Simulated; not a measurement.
```yaml
crystal:
  periodic: [false, false, false]
  atoms:
    - {symbol: B, position_ang: [1.084375, -1.677582, 0.273763]}
    - {symbol: B, position_ang: [1.035616, 1.534153, 0.186857]}
    - {symbol: B, position_ang: [-1.667176, -0.080151, 0.717584]}
    - {symbol: Sb, position_ang: [-2.006545, -4.222143, 1.365205]}
    - {symbol: Sb, position_ang: [4.910434, -0.085152, -0.057268]}
    - {symbol: Sb, position_ang: [-2.326613, 3.948839, -0.039889]}
basis:
  gaussian: {orbitals: def2-TZVPD}
total_charge: -1
magnetization: {spin_polarized: true, initial_magnetization: 1}
hamiltonian: {xc: {name: B97M-V}, pseudopotentials: {relativity: none}}
scf: {omitted_lower_state_checks: [starts]}
```

```sh
$ dft run in.yaml --threads 4 --pin off --events-out ev --progress --plain --max-ram 4787MiB
```

Shortened log:

```
Functional definition: B97M-V
1734 factors; their error is unknown
mean field evaluation 1: about -21612.0077 eV, gradient 2.5e1 eV
mean field evaluation 2: about -21044.7761 eV, gradient 1.9e2 eV
mean field evaluation 4: about -21411.6952 eV, gradient 1.1e2 eV
mean field evaluation 8: about -21625.5814 eV, gradient 2.3e0 eV
mean field evaluation 16: about -21627.4745 eV, gradient 6.2e-2 eV
mean field -21627.47468198 eV, -794.7950349340 hartree, gradient 7.3e-6 eV, S^2 5.284332; 0 other end points of the search recorded, 0 dependent functions left out
reference -21627.47476478 eV, -794.7950379766 hartree; 43, 42 occupied and 236, 237 virtual orbitals, 1734 factors
Total energy: -21627.47476478 eV, -794.7950379766 hartree
Checks for a lower state left out: starts
```

Q: What is wrong with this run?

A: The coordinates are in bohr but typed as ångström. The run converged. The result belongs to that input, not to the species as meant. The charge -1 doublet is spin-contaminated (final ⟨S²⟩ up to 5.28, 0.75 for a pure state).

The calculation behind this (6 atoms in its input) took 89 s of wall time on 4 threads of Arm Neoverse V2. The host was shared, so the time is rough. The program was a development build.
